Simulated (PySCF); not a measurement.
Intended: C$_{3}$H$_{3}$ (SMILES C#C[CH2-]), charge -1, singlet, geometry from GFN2-xTB (in this run its highest filled SCF level lies above zero, so its values depend strongly on the basis, on diffuse functions most of all), CCSD/STO-3G in PySCF.

Input for PySCF:
```python
from pyscf import gto, scf, cc

mol = gto.M(
    atom='''
C    -0.00058846   -0.06735310    0.13145175
C     0.01272709    0.42165409    1.28692893
C    -0.00916618   -0.23508926   -1.20054090
H     0.01136057    0.26914970    1.57661355
H     0.90933867   -0.33006222   -1.78374476
H    -0.93534543   -0.29851433   -1.77583821
''',
    basis='sto-3g',
    charge=-1,
    spin=0,
    verbose=4,
)

mf = scf.RHF(mol)
mf.kernel()

mycc = cc.CCSD(mf)
mycc.kernel()
print('E(CCSD) = %.10f' % mycc.e_tot)
mf.analyze()
```

Output, abridged:

```
PySCF version 2.14.0

[INPUT] verbose = 4
[INPUT] num. atoms = 6
[INPUT] num. electrons = 22
[INPUT] charge = -1
[INPUT] spin (= nelec alpha-beta = 2S) = 0
[INPUT] symmetry False subgroup None
[INPUT] Mole.unit = angstrom
[INPUT] Symbol           X                Y                Z      unit          X                Y                Z       unit  Magmom
[...]
nuclear repulsion = 61.0453664773778
number of shells = 12
number of NR pGTOs = 54
number of NR cGTOs = 18
basis = sto-3g
ecp = {}

******** <class 'pyscf.scf.hf.RHF'> ********
method = RHF
initial guess = minao
damping factor = 0
level_shift factor = 0
DIIS = <class 'pyscf.scf.diis.CDIIS'>
diis_start_cycle = 1
diis_space = 8
diis_damp = 0
SCF conv_tol = 1e-09
SCF conv_tol_grad = None
SCF max_cycles = 50
direct_scf = True
direct_scf_tol = 1e-13
Set gradient conv threshold to 3.16228e-05
Initial guess from minao.
init E= -112.855181056826
[...]
cycle= 1 E= -110.556229103612  delta_E=  2.3  |g|= 0.479  |ddm|= 3.71
[...]
cycle= 2 E= -110.617513117847  delta_E= -0.0613  |g|= 0.354  |ddm|= 1.13
[...]
cycle= 3 E= -110.653479439436  delta_E= -0.036  |g|= 0.0506  |ddm|= 0.508
[...]
cycle= 4 E= -110.65529220028  delta_E= -0.00181  |g|= 0.0166  |ddm|= 0.114
[...]
cycle= 5 E= -110.655634877812  delta_E= -0.000343  |g|= 0.00694  |ddm|= 0.0536
[...]
cycle= 6 E= -110.655705933718  delta_E= -7.11e-05  |g|= 0.00269  |ddm|= 0.031
[...]
cycle= 7 E= -110.655712424877  delta_E= -6.49e-06  |g|= 0.000855  |ddm|= 0.00903
[...]
cycle= 8 E= -110.655713249717  delta_E= -8.25e-07  |g|= 0.000122  |ddm|= 0.00404
[...]
cycle= 9 E= -110.655713262821  delta_E= -1.31e-08  |g|= 9.15e-06  |ddm|= 0.000535
[...]
cycle= 10 E= -110.655713262868  delta_E= -4.77e-11  |g|= 1.76e-06  |ddm|= 2.41e-05
[...]
Extra cycle  E= -110.65571326287  delta_E= -2.05e-12  |g|= 7.1e-07  |ddm|= 3.47e-06
converged SCF energy = -110.65571326287

******** <class 'pyscf.cc.ccsd.CCSD'> ********
CC2 = 0
CCSD nocc = 11, nmo = 18
max_cycle = 50
direct = 0
conv_tol = 1e-07
conv_tol_normt = 1e-05
diis_space = 6
diis_start_cycle = 0
diis_start_energy_diff = 1e+09
Init t2, MP2 energy = -110.827927007707  E_corr(MP2) -0.172213744836934
Init E_corr(CCSD) = -0.172213744837198
cycle = 1  E_corr(CCSD) = -0.185745685494485  dE = -0.0135319407  norm(t1,t2) = 0.0643088
cycle = 2  E_corr(CCSD) = -0.19483077284765  dE = -0.00908508735  norm(t1,t2) = 0.0262718
cycle = 3  E_corr(CCSD) = -0.19807432276216  dE = -0.00324354991  norm(t1,t2) = 0.0124667
cycle = 4  E_corr(CCSD) = -0.200089069992903  dE = -0.00201474723  norm(t1,t2) = 0.00512808
cycle = 5  E_corr(CCSD) = -0.200015087900465  dE = 7.39820924e-05  norm(t1,t2) = 0.000933344
cycle = 6  E_corr(CCSD) = -0.200005030487594  dE = 1.00574129e-05  norm(t1,t2) = 0.000181249
cycle = 7  E_corr(CCSD) = -0.200010701110975  dE = -5.67062338e-06  norm(t1,t2) = 7.73957e-05
cycle = 8  E_corr(CCSD) = -0.200011872472218  dE = -1.17136124e-06  norm(t1,t2) = 2.08315e-05
cycle = 9  E_corr(CCSD) = -0.200012619144788  dE = -7.46672571e-07  norm(t1,t2) = 8.38911e-06
cycle = 10  E_corr(CCSD) = -0.200012798307911  dE = -1.79163122e-07  norm(t1,t2) = 2.98346e-06
cycle = 11  E_corr(CCSD) = -0.200012752828118  dE = 4.54797932e-08  norm(t1,t2) = 1.27687e-06
CCSD converged
E(CCSD) = -110.8557260156985  E_corr = -0.2000127528281178
E(CCSD) = -110.8557260157
**** SCF Summaries ****
Total Energy =                        -110.655713262870393
Nuclear Repulsion Energy =              61.045366477377804
One-electron Energy =                 -273.426378401263491
Two-electron Energy =                  101.725298661015316
Two-electron Coulomb Energy =          119.017237332730730
DFT Exchange-Correlation Energy =      -17.291938671715414
HOMO-LUMO gap [eV] =                    14.792070199635882
**** MO energy ****
[...]
 ** Mulliken pop on meta-lowdin orthogonal AOs  **
 ** Mulliken pop  **
[...]
 ** Mulliken atomic charges  **
charge of    0C =      0.10591
charge of    1C =     -0.76019
charge of    2C =     -0.34787
charge of    3H =      0.06965
charge of    4H =     -0.03375
charge of    5H =     -0.03375

WARN: System has nonzero charge -1; the dipole moment is origin-dependent.
Location of origin: [0. 0. 0.]

Dipole moment(X, Y, Z, Debye): -0.03783, -1.70683, -2.01459
```

Problem. Find the mistake and give the fix.

Solution. Atom 4 was placed far too close to atom 2. The run ends without an error, but with the wrong result: -110.85573 Eh against -113.84095 Eh for the correct input (2.99 Eh). Signs: nuclear repulsion 61.05 Eh in place of 53.36 Eh. Mend: move it back to a bonding distance.
```diff
     atom='''
-C    -0.00058846   -0.06735310    0.13145175
-C     0.01272709    0.42165409    1.28692893
-C    -0.00916618   -0.23508926   -1.20054090
-H     0.01136057    0.26914970    1.57661355
-H     0.90933867   -0.33006222   -1.78374476
-H    -0.93534543   -0.29851433   -1.77583821
+C    -0.000588   -0.067353    0.131452
+C     0.012727    0.421654    1.286929
+C    -0.009166   -0.235089   -1.200541
+H     0.008172   -0.086694    2.252544
+H     0.909339   -0.330062   -1.783745
+H    -0.935345   -0.298514   -1.775838
 ''',
```
